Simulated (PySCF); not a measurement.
The gradient vanishes at this geometry of Sb2Cl2.

```xyz
4

Sb     0.0000     0.0000    -1.3109
Sb     0.0000     0.0000     1.3109
Cl     0.0000     0.0000    -3.7283
Cl     0.0000     0.0000     3.7283
```
Charge 0, spin multiplicity 1.

**Question.** A frequency calculation with PBE-D3(BJ)/def2-SVP with def2 ECPs, restricted, density fitting (PySCF) follows. What does it show?

**Answer.** Saddle of order 2, 49i, 49i cm⁻¹. Vibrational wavenumbers (cm⁻¹): 49i, 49i, 117, 117, 185, 330 (the lowest ones). The lowest imaginary mode moves mainly Cl4, Cl3. Stepping along it and relaxing lowers the energy by 109.5 kJ/mol: the network is kept, and the end is a cis-bent chain Cl–Sb–Sb–Cl, SMILES [Cl]/[Sb]=[Sb]\[Cl] (that point against this one: Sb–Sb 2.71 against 2.62 Å; sorted bond angles differing by up to 80°), and the point group is then C2v (minimum). Grid noise in these wavenumbers is a few cm⁻¹. Another start of this set ends 13.59 kJ/mol lower than the final point (a trans-bent chain Cl–Sb–Sb–Cl; that end against this one: another conformation, Cl–Sb–Sb–Cl torsions 180° against 0°; C2h). Spin–orbit coupling is left out, which matters for heavy atoms.
